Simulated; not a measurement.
Geometry optimisation, DFT PBE, scalar-relativistic, plane waves, PAW.

Input file:

```yaml
crystal:
  lattice:
    - [7.53, 0.0, 0.0]
    - [-3.765, 6.521171, 0.0]
    - [0.0, 0.0, 13.0]
  atoms:
    - { symbol: B, position: [0.0, 0.0, 0.0769231] }
    - { symbol: "N", position: [0.2222222, 0.1111111, 0.0769231] }
    - { symbol: B, position: [0.0, 0.3333333, 0.0769231] }
    - { symbol: "N", position: [0.2222222, 0.4444444, 0.0769231] }
    - { symbol: B, position: [0.0, 0.6666667, 0.0769231] }
    - { symbol: "N", position: [0.2222222, 0.7777778, 0.0769231] }
    - { symbol: B, position: [0.3333333, 0.0, 0.0769231] }
    - { symbol: "N", position: [0.5555556, 0.1111111, 0.0769231] }
    - { symbol: B, position: [0.3333333, 0.3333333, 0.0769231] }
    - { symbol: "N", position: [0.5555556, 0.4444444, 0.0769231] }
    - { symbol: B, position: [0.3333333, 0.6666667, 0.0769231] }
    - { symbol: "N", position: [0.5555556, 0.7777778, 0.0769231] }
    - { symbol: B, position: [0.6666667, 0.0, 0.0769231] }
    - { symbol: "N", position: [0.8888889, 0.1111111, 0.0769231] }
    - { symbol: B, position: [0.6666667, 0.3333333, 0.0769231] }
    - { symbol: "N", position: [0.8888889, 0.4444444, 0.0769231] }
    - { symbol: B, position: [0.6666667, 0.6666667, 0.0769231] }
    - { symbol: "N", position: [0.8888889, 0.7777778, 0.0769231] }
    - { symbol: O, position: [0.7662863, 0.564364, 0.1384615] }
    - { symbol: H, position: [0.8731533, 0.5343926, 0.1538462] }
    - { symbol: H, position: [0.8243639, 0.7073855, 0.1538462] }
basis:
  ecutwfc: 420.0
kpoints:
  mp_grid: { grid: [2, 2, 1] }
hamiltonian:
  xc: pbe
  pseudopotentials: { kind: paw, paw: { folder: soft_1 } }
scf:
  occupations: { method: gaussian, width: 0.05 }
  lower_state_search: "off"
relax:
  f_tol: 0.03
  max_steps: 60
  adjacent_minimum: "off"
output:
  write_density: true
  write_potential: true
  elf: true
  volumetric_format: npy
```

Run as:

```bash
$ dft run input.yaml --threads 1 --pin off --max-ram 3072MiB --backend cpu --events-out ev --progress --plain --runs-dir out
```

Where does it end, and by what steps?

The run converged. The force dipped under the threshold on the way, but the program's further checks kept it going. Limits of this set-up: slab without dipole correction, no dispersion correction for a molecule that may bind weakly. After 41 steps the energy has fallen by 21.133 eV; H20 moved furthest, 2.81 Å. The start is strongly strained (largest force component 24 eV/Å), so its close contacts needn't be bonds. Parted: B5–O19 (1.72 → 3.84 Å), B15–O19 (1.71 → 4.55 Å), B17–O19 (1.54 → 3.60 Å), N18–H21 (1.12 → 2.43 Å).

```
step  energy less start (eV)  largest force component (eV/Å)  accepted
   0                  0.0000                          24.391       yes
   2                -13.0396                          11.160       yes
   4                -17.6897                           4.450       yes
   6                -19.9206                           1.274       yes
   8                -20.7815                           0.495       yes
  10                -21.0378                           0.166       yes
  12                -21.0999                           0.079       yes
  14                -21.1075                           0.138       yes
  16                -21.0815                           0.983        no
  18                -21.1135                           0.277       yes
  20                -21.1210                           0.036       yes
  22                -21.1228                           0.011       yes
  24                -21.1249                           0.141       yes
  26                -21.1283                           0.386       yes
  28                -21.1308                           0.007       yes
  30                -21.1311                           0.072       yes
  32                -21.1310                           0.335        no
  34                -21.1322                           0.101       yes
  36                -21.1325                           0.037        no
  38                -21.1326                           0.068       yes
  40                -21.1327                           0.011       yes
  41                -21.1327                           0.011       yes
```

```xyz
21
Lattice="7.5300 0.0000 0.0000 -3.7650 6.5212 0.0000 0.0000 0.0000 13.0000" Properties=species:S:1:pos:R:3
B 0.027 -0.147 0.676
N 1.282 0.574 0.665
B -1.227 2.023 0.665
N 0.027 2.747 0.663
B -2.480 4.195 0.676
N -1.228 4.921 0.668
B 2.537 -0.150 0.667
N 3.792 0.574 0.664
B 1.281 2.023 0.664
N 2.537 2.747 0.664
B 0.027 4.196 0.664
N 1.282 4.921 0.662
B 5.047 -0.151 0.665
N 6.302 0.574 0.663
B 3.791 2.022 0.666
N 5.047 2.747 0.669
B 2.533 4.195 0.675
N 3.792 4.921 0.707
O 3.445 5.036 4.059
H 4.106 4.540 4.567
H 3.718 4.917 3.134
```

Whether the end is a true minimum wasn't checked by a vibrational analysis.

The run took 5.1 min on 1 thread of AMD EPYC 7R32 (Zen 2) (shared host), peak memory 0.84 GiB.
